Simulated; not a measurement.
`[SiH3]B1C[SiH]1[SiH3]`, charge 0, multiplicity 1.

**Question.** Give a relaxed structure at PBE0-D4/def2-TZVP. (Best estimate.)

**Answer.** The program gave:
Z-matrix (Å, degrees):
```
Si
B 1 1.987
H 1 1.490 2 110.7
H 1 1.491 2 114.0 3 122.4
H 1 1.491 2 108.1 3 -117.6
C 2 1.489 1 136.9 3 -108.1
Si 2 1.919 1 136.2 3 9.7
H 6 1.093 2 123.6 1 -149.5
H 6 1.089 2 122.8 1 9.7
Si 7 2.322 2 129.2 1 152.5
H 7 1.491 2 117.0 1 -30.9
H 10 1.488 7 107.8 2 6.1
H 10 1.487 7 110.2 2 -113.2
H 10 1.488 7 111.8 2 126.0
```
This is one stationary point; other conformers may exist.

Wall-clock time of a run on this molecule (14 atoms): PBE0-D4/def2-TZVP relaxation, 47 s. It ran on 4 threads of Arm Neoverse V2. The host was shared, and the program was a development build.
